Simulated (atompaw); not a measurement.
**PBEsol PAW (atompaw) dataset for americium, scalar-relativistic all-electron reference.**

atompaw 4.2.0.5 input, output lines left out:

```
Am 95
GGA-PBESOL scalarrelativistic loggrid 2001 logderivrange -10 5 376
7 7 6 5 0 0
7 0 1.5
7 1 0.5
6 2 0
5 3 7
0 0 0
c
c
c
c
c
v
v
c
c
c
c
v
v
c
c
v
v
c
v
3
3.00 2.65 2.20 2.45
n
n
n
y
1.05
n
custom polynom vanderbiltortho sinc
4 0 ultrasoft
2.40
2.50
2.95
3.00
1.40
3.00
1.60
3.00
```

All-electron outer shells of the reference configuration (PBEsol, scalar-relativistic, ld1.x):

```json
{"shell": "5s", "level (eV)": "-353.98", "outermost node (bohr)": "0.35", "outermost maximum (bohr)": "0.60"}
{"shell": "5p", "level (eV)": "-233.50", "outermost node (bohr)": "0.39", "outermost maximum (bohr)": "0.67"}
{"shell": "5d", "level (eV)": "-111.93", "outermost node (bohr)": "0.41", "outermost maximum (bohr)": "0.75"}
{"shell": "6s", "level (eV)": "-51.74", "outermost node (bohr)": "0.73", "outermost maximum (bohr)": "1.26"}
{"shell": "6p", "level (eV)": "-23.74", "outermost node (bohr)": "0.83", "outermost maximum (bohr)": "1.52"}
{"shell": "7s", "level (eV)": "-4.43", "outermost node (bohr)": "1.66", "outermost maximum (bohr)": "3.39"}
{"shell": "5f", "level (eV)": "-3.38", "outermost node (bohr)": "0.41", "outermost maximum (bohr)": "0.96"}
{"shell": "6d", "level (eV)": "-1.81", "outermost node (bohr)": "1.01", "outermost maximum (bohr)": "2.42"}
{"shell": "7p", "level (eV)": "-1.32", "outermost node (bohr)": "2.14", "outermost maximum (bohr)": "5.06"}
```

Calculated quality:

- Cutoffs needed: 90 Ry and 180 Ry (the cutoffs (Ry, on a coarse ladder) from which the occupation-weighted sum of valence levels, in a spherical-Bessel basis at the reference potential, stays within 10 and 1 mRy of its value at 400 Ry)
- Ghost test: no extra level below or beside the all-electron valence levels (s, p, d, f tested) (spherical-Bessel basis up to 400 Ry, 20 bohr box)
- Lowest eigenvalue of the overlap operator: 0.56 (f channel)
- Overlap eigenvalues printed by atompaw (projector basis): 0.473, 0.82, 1.65, 1.8, 26.8, 290, 358, 619
- Share of each valence orbital outside the PAW sphere: 6s 0 %, 7s 76 %, 6p 3 %, 7p 96 %, 5d 0 %, 6d 54 %, 5f 3 %

Generation and tests took about 11 s on one core of a shared server CPU.
